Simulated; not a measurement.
The numbers below are computed, except where a source is named.
Q: Valence configurations of Sg3+ (all share [Rn]). Level of theory: scalar-relativistic Kohn-Sham, PBE, spin-unpolarised, spherical densities, point nucleus (a radial shooting solver on a logarithmic mesh with Libxc functionals). Order these by energy: 5f14 6d2.5 7p0.5; 5f13 6d3.5 7p0.5; 5f13.5 6d3 7p0.5; 5f13.5 6d3 7s0.5; 5f13 6d3.5 7s0.5; 5f14 6d3; 5f14 6d2 7p1; 5f14 6d1 7s2; 5f13 6d4; 5f13 6d3 7s1.

A: From the lowest, in eV above it: 5f14 6d1 7s2 0.000; 5f14 6d3 0.821; 5f14 6d2.5 7p0.5 5.476; 5f14 6d2 7p1 10.450; 5f13.5 6d3 7s0.5 15.511; 5f13.5 6d3 7p0.5 20.629; 5f13 6d4 31.634; 5f13 6d3.5 7s0.5 31.653; 5f13 6d3 7s1 31.785; 5f13 6d3.5 7p0.5 36.871. NIST lists [Rn] 5f14 6d3 as the ground configuration; this level of theory puts 5f14 6d1 7s2 lower, by 0.821 eV. The energies are those of spherical spin-averaged densities, not of single terms.

Cost: 10 timed runs behind this took 0.27 to 0.28 s of wall time each (median 0.28 s), on one thread (processor not recorded).
